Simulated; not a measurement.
`C[Si](N)(O)S`. The species carries charge 0 and has multiplicity 1.

```csv
atom,x (Å),y (Å),z (Å)
C1,1.448,-0.455,-0.123
Si2,-0.191,0.416,-0.054
N3,-1.408,-0.769,-0.266
O4,-0.332,1.597,-1.191
S5,-0.403,1.585,1.729
H6,1.582,-1.128,0.727
H7,2.256,0.278,-0.102
H8,1.541,-1.040,-1.043
H9,-1.185,-1.747,-0.185
H10,-2.365,-0.585,-0.015
H11,-0.725,1.317,-2.019
H12,-0.219,0.532,2.543
```

(1) List the harmonic frequencies (cm⁻¹, unscaled) at PBE0-D4/def2-TZVP. (Estimate.)

(2) Is this a minimum?

(3) Give the ideal-gas thermochemistry at 298.15 K and 1 bar (rigid rotor, harmonic oscillator; point group C1, symmetry number 1).

(4) Rotational constants (cm⁻¹)?

Answers

(1) The program gave: 94, 147, 161, 198, 236, 248, 257, 285, 338, 408, 490, 682, 727, 751, 787, 809, 862, 902, 947, 1279, 1447, 1449, 1580, 2713, 3049, 3130, 3145, 3609, 3706, 3920.

(2) Yes, all 30 modes are real.

(3) Zero-point energy 229.4 kJ/mol; H(298) − E = 255.3 kJ/mol; entropy 375.0 J/(mol·K), of which translation 167.4, rotation 114.2, vibration 93.4; G(298) − E = 143.5 kJ/mol. Modes under 100 cm⁻¹ are hindered rotations or soft bends, so the harmonic entropy is rough.

(4) 0.1189, 0.07549, 0.07316.

Wall-clock times of runs on this molecule (12 atoms): PBE0-D4/def2-TZVP relaxation, 48 s; PBE0-D4/def2-TZVP vibrational analysis, 2.4 min. They ran on 4 threads of Arm Neoverse V2. The hosts were shared with other jobs. The program was a development build.
